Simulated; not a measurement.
`[CH3][AlH-]([CH3])[OH+][SiH3]`, relaxed with RKS PBE-D4/def2-SVP in the Gaussian-basis code of the program from a rough embedded geometry. The force threshold is 0.03 eV/Å; the program also tests the step.

Charge 0, multiplicity 1.

Start:

```xyz
16

C     0.438   -0.496    2.291
Al   -0.040   -0.445    0.397
C    -1.693    0.622    0.242
O     1.253    0.307   -0.625
Si    0.946    0.053   -2.253
H     0.656    0.505    2.683
H    -0.315   -1.027    2.889
H     1.430   -1.112    2.378
H    -0.313   -1.968   -0.083
H    -1.489    1.672    0.115
H    -2.308    0.244   -0.614
H    -2.346    0.466    1.163
H     1.214    1.317   -0.454
H    -0.343    0.626   -2.569
H     0.928   -1.391   -2.499
H     1.980    0.628   -3.061
```

(1) By how much does the energy fall, and how many steps does the optimiser take? (Best estimate.)

(2) Which bonds change most? (An estimate is asked.)

(3) Give the relaxed structure. (Estimate.)

## Answers

(1) Computed: 118.87 kJ/mol, in 21 steps, 1 of them rejected.

(2) Computed: Al2–O4 from 1.811 to 1.977 Å; Si5–H16 from 1.433 to 1.517 Å; O4–Si5 from 1.676 to 1.759 Å; C1–H8 from 1.171 to 1.111 Å.

(3) The calculation gave: 
```xyz
16

C     0.612   -0.631    2.139
Al   -0.386   -0.224    0.484
C    -2.035    0.864    0.522
O     0.867    0.666   -0.760
Si    1.062   -0.357   -2.177
H     0.830    0.286    2.731
H     0.025   -1.299    2.806
H     1.579   -1.139    1.944
H    -0.315   -1.377   -0.708
H    -1.891    1.825    1.063
H    -2.415    1.105   -0.493
H    -2.853    0.329    1.053
H     1.313    1.534   -0.766
H    -0.188   -0.504   -2.984
H     1.801   -1.624   -1.895
H     1.995    0.547   -2.959
```
